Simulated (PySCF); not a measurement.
H4Si, triplet, at a GFN2-xTB geometry (a higher spin typed on purpose: for a closed-shell molecule this is an excited state); PBE/aug-cc-pVDZ, IEF-PCM(chloroform) (PySCF).

PySCF was given this input:
```python
from pyscf import gto, scf, dft, solvent

mol = gto.Mole()
mol.atom = '''
    Si    0.00000000   -0.00000000    0.00000000
    H     0.20342110    1.47608192   -0.01276436
    H    -1.35130959    0.19139784    0.59807205
    H     1.35130959   -0.19139784   -0.59807205
    H    -0.20342110   -1.47608192    0.01276436
'''
mol.basis = 'aug-cc-pvdz'
mol.spin = 2
mol.verbose = 4
mol.build()

mf = dft.UKS(mol)
mf.xc = 'pbe'
mf = mf.PCM()
mf.with_solvent.method = 'IEF-PCM'
mf.with_solvent.eps = 4.7113
mf.kernel()
```

Output, abridged:

```
PySCF version 2.14.0

[INPUT] verbose = 4
[INPUT] num. atoms = 5
[INPUT] num. electrons = 18
[INPUT] charge = 0
[INPUT] spin (= nelec alpha-beta = 2S) = 2
[INPUT] symmetry False subgroup None
[INPUT] Mole.unit = angstrom
[INPUT] Symbol           X                Y                Z      unit          X                Y                Z       unit  Magmom
[INPUT]  1 Si     0.000000000000   0.000000000000   0.000000000000 AA    0.000000000000   0.000000000000   0.000000000000 Bohr   0.0
[INPUT]  2 H      0.203421100000   1.476081920000  -0.012764360000 AA    0.384410166958   2.789390566222  -0.024121144555 Bohr   0.0
[INPUT]  3 H     -1.351309590000   0.191397840000   0.598072050000 AA   -2.553605034598   0.361689498433   1.130192377257 Bohr   0.0
[INPUT]  4 H      1.351309590000  -0.191397840000  -0.598072050000 AA    2.553605034598  -0.361689498433  -1.130192377257 Bohr   0.0
[INPUT]  5 H     -0.203421100000  -1.476081920000   0.012764360000 AA   -0.384410166958  -2.789390566222   0.024121144555 Bohr   0.0

nuclear repulsion = 21.2469664323363
number of shells = 28
number of NR pGTOs = 94
number of NR cGTOs = 63
basis = aug-cc-pvdz
ecp = {}

******** <class 'pyscf.solvent._attach_solvent.PCMUKS'> ********
method = PCMUKS
initial guess = minao
damping factor = 0
level_shift factor = 0
DIIS = <class 'pyscf.scf.diis.CDIIS'>
diis_start_cycle = 1
diis_space = 8
diis_damp = 0
SCF conv_tol = 1e-09
SCF conv_tol_grad = None
SCF max_cycles = 50
direct_scf = True
direct_scf_tol = 1e-13
number electrons alpha = 10  beta = 8
XC library pyscf.dft.libxc version 7.1.2
    S. Lehtola, C. Steigemann, M. J. T. Oliveira, and M. A. L. Marques,  SoftwareX 7, 1–5 (2018)
XC functionals = pbe
    J. P. Perdew, K. Burke, and M. Ernzerhof,  Phys. Rev. Lett. 77, 3865 (1996)
    J. P. Perdew, K. Burke, and M. Ernzerhof,  Phys. Rev. Lett. 78, 1396 (1997)
    J. P. Perdew, K. Burke, and M. Ernzerhof,  Phys. Rev. Lett. 77, 3865 (1996)
    J. P. Perdew, K. Burke, and M. Ernzerhof,  Phys. Rev. Lett. 78, 1396 (1997)
radial grids:
    Treutler-Ahlrichs [JCP 102, 346 (1995); DOI:10.1063/1.469408] (M4) radial grids

becke partition: Becke, JCP 88, 2547 (1988); DOI:10.1063/1.454033
pruning grids: <function nwchem_prune>
grids dens level: 3
symmetrized grids: False
atomic radii adjust function: <function treutler_atomic_radii_adjust>
small_rho_cutoff = 0
******** <class 'pyscf.solvent.pcm.PCM'> (In testing) ********

WARN: PCM is an experimental feature. It is still in testing.
Features and APIs may be changed in the future.

lebedev_order = 29 (302 grids per sphere)
eps = 4.7113
frozen = False
Set gradient conv threshold to 3.16228e-05
tot grids = 58416
PCM E_diel = -0.000163377765341121
Solvent Energy = -0.000163377765341121
init E= -291.479183177613

PCM E_diel = -0.000331225999894679
Solvent Energy = -0.000331225999894679
cycle= 1 E= -291.545444252878  delta_E= -0.0663  |g|= 0.0536  |ddm|= 1.35

PCM E_diel = -0.000348150427167342
Solvent Energy = -0.000348150427167342
cycle= 2 E= -291.547615918992  delta_E= -0.00217  |g|= 0.013  |ddm|= 0.246

PCM E_diel = -0.000355578496169102
Solvent Energy = -0.000355578496169102
cycle= 3 E= -291.547762963333  delta_E= -0.000147  |g|= 0.00503  |ddm|= 0.0449

PCM E_diel = -0.000341666371923234
Solvent Energy = -0.000341666371923234
cycle= 4 E= -291.547783099495  delta_E= -2.01e-05  |g|= 0.00174  |ddm|= 0.0152

PCM E_diel = -0.000346299700837984
Solvent Energy = -0.000346299700837984
cycle= 5 E= -291.547785497383  delta_E= -2.4e-06  |g|= 0.000116  |ddm|= 0.00541

PCM E_diel = -0.000346123277846371
Solvent Energy = -0.000346123277846371
cycle= 6 E= -291.547785516244  delta_E= -1.89e-08  |g|= 1.91e-05  |ddm|= 0.000295

PCM E_diel = -0.000346210367706061
Solvent Energy = -0.000346210367706061
cycle= 7 E= -291.547785516753  delta_E= -5.08e-10  |g|= 1.33e-06  |ddm|= 5.96e-05

PCM E_diel = -0.000346207719651944
Solvent Energy = -0.000346207719651944
Extra cycle  E= -291.547785516754  delta_E= -1.42e-12  |g|= 9.13e-07  |ddm|= 5.67e-06
converged SCF energy = -291.547785516754  <S^2> = 2.0022952  2S+1 = 3.0015297
```
